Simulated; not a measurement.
Results of a calculation; reference values are marked as such.
The lead ion Pb+, configuration [Hg] 6p1. Level of theory: scalar-relativistic Kohn-Sham, r2SCAN, spin-polarised, spherical densities, finite nucleus; open shells are filled with parallel spins first (spin-orbit coupling, left out, can overturn this in heavy ions); meta-GGA in the generalised Kohn-Sham scheme; Fermi nuclear charge, rms radius 5.5012 fm (a radial shooting solver on a logarithmic mesh with Libxc functionals).

Local quantities along the radius. ELF = 1/(1 + alpha^2) is the electron localisation function; alpha = (tau - tau_W)/tau_unif compares the Pauli kinetic energy density with that of the uniform gas (summed over spins). tau is taken from the large components.

r (bohr),ELF,alpha
0.0006134,1.000,0.02035
0.000714,1.000,0.02084
0.0008313,1.000,0.02147
0.0009755,1.000,0.02231
0.001136,0.999,0.02333
0.001322,0.999,0.02461
0.001539,0.999,0.02622
0.001792,0.999,0.02824
0.002086,0.999,0.03081
0.002448,0.999,0.03429
0.00285,0.999,0.03859
0.003317,0.998,0.04424
0.003862,0.997,0.05178
0.004496,0.996,0.06204
0.005234,0.994,0.07632
0.006142,0.990,0.09799
0.00715,0.984,0.1285
0.008324,0.971,0.1743
0.009691,0.943,0.2450
0.01128,0.888,0.3552
0.01313,0.784,0.5251
0.01541,0.618,0.7868
0.01794,0.455,1.094
0.02089,0.353,1.352
0.02432,0.337,1.403
0.02831,0.405,1.213
0.03322,0.541,0.9208
0.03867,0.667,0.7067
0.04502,0.735,0.6002
0.05241,0.731,0.6062
0.06102,0.644,0.7438
0.07104,0.485,1.031
0.08336,0.358,1.340
0.09705,0.377,1.287
0.113,0.521,0.9587
0.1315,0.669,0.7041
0.1531,0.714,0.6331
0.1782,0.621,0.7813
0.2092,0.387,1.259
0.2435,0.284,1.589
0.2835,0.421,1.173
0.33,0.635,0.7584
0.3842,0.718,0.6268
0.4509,0.668,0.7053
0.5249,0.503,0.9939
0.6111,0.335,1.409
0.7114,0.340,1.393
0.8281,0.514,0.9730
0.9641,0.648,0.7372
1.131,0.649,0.7346
1.317,0.565,0.8776
1.533,0.456,1.091
1.785,0.383,1.269
2.078,0.369,1.309
2.419,0.401,1.223
2.839,0.443,1.122
3.305,0.440,1.128
3.848,0.360,1.333
4.479,0.214,1.917
5.214,0.089,3.209
6.07,0.026,6.161
7.124,0.005,14.47
8.293,0.001,39.72

On this mesh the ELF has minima near r = 0.024, 0.083, 0.24, 0.61, 2.1 bohr, which separate the shells, and maxima near 0.045 (0.74), 0.15 (0.71), 0.38 (0.72), 1.1 (0.65), 2.8 (0.44).

Time and hardware: the calculation behind this took 0.24 s (wall time) on one thread (processor not recorded).
